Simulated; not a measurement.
# Nudged elastic band run: Cl2F2GaH3

input.yaml

```yaml
crystal:
  periodic: [false, false, false]
  atoms:
    - { symbol: Ga, position_ang: [-0.313617, -0.903058, 0.446992] }
    - { symbol: H, position_ang: [-1.22925, 0.423683, 0.376117] }
    - { symbol: Cl, position_ang: [-1.026943, -2.632631, -0.623777] }
    - { symbol: Cl, position_ang: [0.8503, -1.151734, 2.248075] }
    - { symbol: H, position_ang: [0.919047, 0.830562, -0.875514] }
    - { symbol: F, position_ang: [1.135171, -0.144822, -0.875159] }
    - { symbol: H, position_ang: [-0.525741, 1.539336, -0.123754] }
    - { symbol: F, position_ang: [0.190834, 2.038463, -0.573081] }
basis:
  gaussian: { orbitals: def2-SVP }
hamiltonian:
  xc: pbe
neb:
  order_check: false
  images: 9
  f_tol: 0.2
  max_iterations: 60
  final_atoms:
    - { symbol: Ga, position_ang: [0.51813745, -0.8508348, 0.09095326] }
    - { symbol: H, position_ang: [-2.30665895, 0.87124427, 0.52255946] }
    - { symbol: Cl, position_ang: [-1.18439782, -1.81946581, -0.76239289] }
    - { symbol: Cl, position_ang: [0.96953235, -0.73145728, 2.17316582] }
    - { symbol: H, position_ang: [1.41654951, 0.64522171, -1.11399782] }
    - { symbol: F, position_ang: [1.98121765, -0.73864951, -1.02881783] }
    - { symbol: H, position_ang: [-2.01790662, 1.5174164, 0.82331546] }
    - { symbol: F, position_ang: [0.62332744, 1.10632403, -0.70488645] }
  initial_path:
    images:
      - { positions_ang: [[-0.313617, -0.903058, 0.446992], [-1.22925, 0.423683, 0.376117], [-1.026943, -2.632631, -0.623777], [0.8503, -1.151734, 2.248075], [0.919047, 0.830562, -0.875514], [1.135171, -0.144822, -0.875159], [-0.525741, 1.539336, -0.123754], [0.190834, 2.038463, -0.573081]] }
      - { positions_ang: [[-0.28687311, -0.92419424, 0.42954157], [-1.25838402, 0.46122318, 0.34257231], [-1.03448858, -2.63051884, -0.61588022], [0.84200639, -1.07024946, 2.23063309], [0.93015975, 0.8507618, -0.86434521], [1.12468352, -0.15846516, -0.93128907], [-0.54997169, 1.48168986, -0.0889824], [0.23266874, 1.98955185, -0.50235107]] }
      - { positions_ang: [[-0.26012922, -0.94533047, 0.41209114], [-1.28751803, 0.49876336, 0.30902763], [-1.04203416, -2.62840669, -0.60798344], [0.83371277, -0.98876492, 2.21319118], [0.9412725, 0.8709616, -0.85317643], [1.11419604, -0.17210832, -0.98741914], [-0.57420239, 1.42404372, -0.05421081], [0.27450348, 1.9406407, -0.43162113]] }
      - { positions_ang: [[-0.23338533, -0.96646671, 0.39464071], [-1.31665205, 0.53630354, 0.27548294], [-1.04957974, -2.62629453, -0.60008666], [0.82541916, -0.90728037, 2.19574927], [0.95238526, 0.89116141, -0.84200764], [1.10370856, -0.18575148, -1.04354921], [-0.59843308, 1.36639759, -0.01943921], [0.31633822, 1.89172955, -0.3608912]] }
      - { positions_ang: [[-0.20664144, -0.98760294, 0.37719028], [-1.34578606, 0.57384372, 0.24193826], [-1.05712533, -2.62418237, -0.59218988], [0.81712555, -0.82579583, 2.17830736], [0.96349801, 0.91136121, -0.83083886], [1.09322108, -0.19939464, -1.09967927], [-0.62266377, 1.30875145, 0.01533238], [0.35817296, 1.84281841, -0.29016126]] }
      - { positions_ang: [[-0.17989755, -1.00873918, 0.35973985], [-1.37492008, 0.6113839, 0.20839357], [-1.06467091, -2.62207021, -0.5842931], [0.80883193, -0.74431129, 2.16086545], [0.97461076, 0.93156101, -0.81967007], [1.0827336, -0.2130378, -1.15580934], [-0.64689447, 1.25110531, 0.05010398], [0.4000077, 1.79390726, -0.21943133]] }
      - { positions_ang: [[-0.04029055, -0.97715831, 0.30598253], [-1.56126785, 0.66335597, 0.27122675], [-1.08861629, -2.46154933, -0.61991306], [0.84097202, -0.74174049, 2.16332553], [1.06299851, 0.87429315, -0.87853562], [1.26243041, -0.31816014, -1.13041104], [-0.9210969, 1.30436753, 0.20474627], [0.44467165, 1.65639061, -0.31652235]] }
      - { positions_ang: [[0.09931645, -0.94557743, 0.25222521], [-1.74761563, 0.71532805, 0.33405993], [-1.11256167, -2.30102845, -0.65553302], [0.8731121, -0.73916968, 2.1657856], [1.15138626, 0.81702529, -0.93740117], [1.44212722, -0.42328248, -1.10501274], [-1.19529933, 1.35762975, 0.35938857], [0.48933559, 1.51887397, -0.41361338]] }
      - { positions_ang: [[0.23892345, -0.91399655, 0.19846789], [-1.9339634, 0.76730012, 0.3968931], [-1.13650706, -2.14050757, -0.69115297], [0.90525218, -0.73659888, 2.16824567], [1.23977401, 0.75975743, -0.99626672], [1.62182403, -0.52840483, -1.07961443], [-1.46950176, 1.41089196, 0.51403086], [0.53399954, 1.38135732, -0.5107044]] }
      - { positions_ang: [[0.37853045, -0.88241568, 0.14471057], [-2.12031118, 0.81927219, 0.45972628], [-1.16045244, -1.97998669, -0.72677293], [0.93739227, -0.73402808, 2.17070575], [1.32816176, 0.70248957, -1.05513227], [1.80152084, -0.63352717, -1.05421613], [-1.74370419, 1.46415418, 0.66867316], [0.57866349, 1.24384067, -0.60779543]] }
      - { positions_ang: [[0.51813745, -0.8508348, 0.09095326], [-2.30665895, 0.87124427, 0.52255946], [-1.18439782, -1.81946581, -0.76239289], [0.96953235, -0.73145728, 2.17316582], [1.41654951, 0.64522171, -1.11399782], [1.98121765, -0.73864951, -1.02881783], [-2.01790662, 1.5174164, 0.82331546], [0.62332744, 1.10632403, -0.70488645]] }
```

Launched with:

```bash
$ dft run input.yaml --threads 2 --pin off --max-ram 3072MiB --backend cpu --events-out ev --progress --plain --runs-dir out
```

Output, in part (warnings, iteration lines, the closing report on the highest movable image, with atoms numbered from 0):

```
NEB end point (image 0): max|allowed force component| = 2.842e-2 eV/Å (the criterion of neb.relax_end_points is 4.000e-2)
NEB end point (image 10): max|allowed force component| = 1.971e-2 eV/Å (the criterion of neb.relax_end_points is 4.000e-2)
NEB iter   1: max|band force component| = 2.549e0 eV/Å  barrier→ = 0.9913 eV  barrier← = 1.3008 eV  Δτ_max = 0.2000 Å  (292 SCF iters)
NEB iter   2: max|band force component| = 1.164e0 eV/Å  barrier→ = 0.5532 eV  barrier← = 0.8628 eV  Δτ_max = 0.2000 Å  (276 SCF iters)
NEB iter   3: max|band force component| = 1.308e0 eV/Å  barrier→ = 0.6048 eV  barrier← = 0.9143 eV  Δτ_max = 0.0993 Å  (286 SCF iters)
NEB iter   4: max|band force component| = 9.077e-1 eV/Å  barrier→ = 0.6040 eV  barrier← = 0.9135 eV  Δτ_max = 0.0994 Å  (261 SCF iters)
NEB iter   5: max|band force component| = 6.855e-1 eV/Å  barrier→ = 0.5779 eV  barrier← = 0.8874 eV  Δτ_max = 0.1011 Å  (259 SCF iters)
NEB iter   6: max|band force component| = 8.874e-1 eV/Å  barrier→ = 0.5700 eV  barrier← = 0.8795 eV  Δτ_max = 0.0502 Å  (264 SCF iters)
NEB iter   7: max|band force component| = 8.245e-1 eV/Å  barrier→ = 0.5798 eV  barrier← = 0.8894 eV  Δτ_max = 0.0507 Å  (259 SCF iters)
NEB iter   8: max|band force component| = 6.208e-1 eV/Å  barrier→ = 0.5066 eV  barrier← = 0.8162 eV  Δτ_max = 0.1017 Å  (258 SCF iters)
NEB iter   9: max|band force component| = 8.565e-1 eV/Å  barrier→ = 0.3626 eV  barrier← = 0.6722 eV  Δτ_max = 0.0502 Å  (260 SCF iters)
NEB iter  10: max|band force component| = 6.564e-1 eV/Å  barrier→ = 0.2835 eV  barrier← = 0.5931 eV  Δτ_max = 0.1008 Å  (261 SCF iters)
NEB iter  11: max|band force component| = 7.317e-1 eV/Å  barrier→ = 0.2002 eV  barrier← = 0.5098 eV  Δτ_max = 0.1002 Å  (256 SCF iters)
NEB iter  12: max|band force component| = 1.058e0 eV/Å  barrier→ = 0.1670 eV  barrier← = 0.4766 eV  Δτ_max = 0.0501 Å  (262 SCF iters)
NEB iter  13: max|band force component| = 4.080e-1 eV/Å  barrier→ = 0.1155 eV  barrier← = 0.4251 eV  CI = image 2  Δτ_max = 0.1001 Å  (259 SCF iters)
NEB iter  14: max|band force component| = 3.524e-1 eV/Å  barrier→ = 0.1404 eV  barrier← = 0.4500 eV  CI = image 2  Δτ_max = 0.1005 Å  (253 SCF iters)
NEB iter  15: max|band force component| = 2.134e-1 eV/Å  barrier→ = 0.1499 eV  barrier← = 0.4595 eV  CI = image 2  Δτ_max = 0.2000 Å  (254 SCF iters)
NEB iter  16: max|band force component| = 1.640e-1 eV/Å  barrier→ = 0.1526 eV  barrier← = 0.4621 eV  CI = image 2  Δτ_max = 0.0000 Å  (509 SCF iters)
Total energy: -82866.92629267 eV, -3045.3033720355 hartree
Atom 0 at    -0.109197    -0.901976     0.373583 Å, force     0.063838    -0.028892    -0.023481 eV/Å
Atom 1 at    -1.131092     0.503640     0.370816 Å, force    -0.037021    -0.003777     0.034855 eV/Å
Atom 2 at    -1.165309    -2.475242    -0.630764 Å, force    -0.017980    -0.019578    -0.013133 eV/Å
Atom 3 at     0.792030    -1.088295     2.312485 Å, force     0.001750    -0.001986     0.019124 eV/Å
Atom 4 at     0.823179     1.010847    -0.864170 Å, force    -0.034656     0.099803    -0.016594 eV/Å
Atom 5 at     1.182462    -0.141705    -0.826014 Å, force     0.013415    -0.130741     0.036103 eV/Å
Atom 6 at    -0.594245     1.187113    -0.064191 Å, force    -0.020639     0.011129    -0.011935 eV/Å
Atom 7 at     0.201972     1.905417    -0.671846 Å, force     0.031293     0.074042    -0.024939 eV/Å
Dipole moment:    -0.132264     0.296794    -0.065807 e Å
```

The forces met the threshold. The threshold of 0.2 eV/Å is loose, so the images may lie well off the minimum-energy path. The profile has 2 maxima (images 2, 6) with wells between them (image 4): this band takes more than one step, which may be the mechanism or a detour left from its start path. Another band between the same ends (9 images) ends at a top of the same energy, where a vibrational analysis finds 1 clearly imaginary mode. The orbitals stay closed-shell, which can raise the energy where a bond breaks towards radicals; this wasn't checked here.

Final band (atoms are numbered from 1 in the order of the input):

```json
{"image": "0", "path coordinate (Å)": "0.00", "energy (eV)": "0.000", "Ga1–H2 (Å)": "1.61", "H5–F6 (Å)": "1.00", "H7–F8 (Å)": "0.98"}
{"image": "1", "path coordinate (Å)": "0.31", "energy (eV)": "0.044", "Ga1–H2 (Å)": "1.63", "H5–F6 (Å)": "1.04", "H7–F8 (Å)": "1.03"}
{"image": "2", "path coordinate (Å)": "0.62", "energy (eV)": "0.153", "Ga1–H2 (Å)": "1.74", "H5–F6 (Å)": "1.21", "H7–F8 (Å)": "1.23"}
{"image": "3", "path coordinate (Å)": "1.18", "energy (eV)": "-0.056", "Ga1–H2 (Å)": "2.01", "H5–F6 (Å)": "1.53", "H7–F8 (Å)": "1.74"}
{"image": "4", "path coordinate (Å)": "1.74", "energy (eV)": "-0.081", "Ga1–H2 (Å)": "2.12", "H5–F6 (Å)": "1.62", "H7–F8 (Å)": "1.93"}
{"image": "5", "path coordinate (Å)": "2.29", "energy (eV)": "-0.073", "Ga1–H2 (Å)": "2.19", "H5–F6 (Å)": "1.63", "H7–F8 (Å)": "2.10"}
{"image": "6", "path coordinate (Å)": "2.85", "energy (eV)": "-0.047", "Ga1–H2 (Å)": "2.45", "H5–F6 (Å)": "1.60", "H7–F8 (Å)": "2.15"}
{"image": "7", "path coordinate (Å)": "3.41", "energy (eV)": "-0.113", "Ga1–H2 (Å)": "2.72", "H5–F6 (Å)": "1.59", "H7–F8 (Å)": "2.29"}
{"image": "8", "path coordinate (Å)": "3.97", "energy (eV)": "-0.234", "Ga1–H2 (Å)": "3.03", "H5–F6 (Å)": "1.50", "H7–F8 (Å)": "2.45"}
{"image": "9", "path coordinate (Å)": "4.53", "energy (eV)": "-0.298", "Ga1–H2 (Å)": "3.28", "H5–F6 (Å)": "1.47", "H7–F8 (Å)": "2.72"}
{"image": "10", "path coordinate (Å)": "5.09", "energy (eV)": "-0.310", "Ga1–H2 (Å)": "3.34", "H5–F6 (Å)": "1.50", "H7–F8 (Å)": "3.08"}
```

Time of the run: 4.3 min on 2 threads of Intel(R) Xeon(R) Platinum 8375C CPU @ 2.90GHz (Ice Lake) (shared host), peak memory 0.18 GiB.
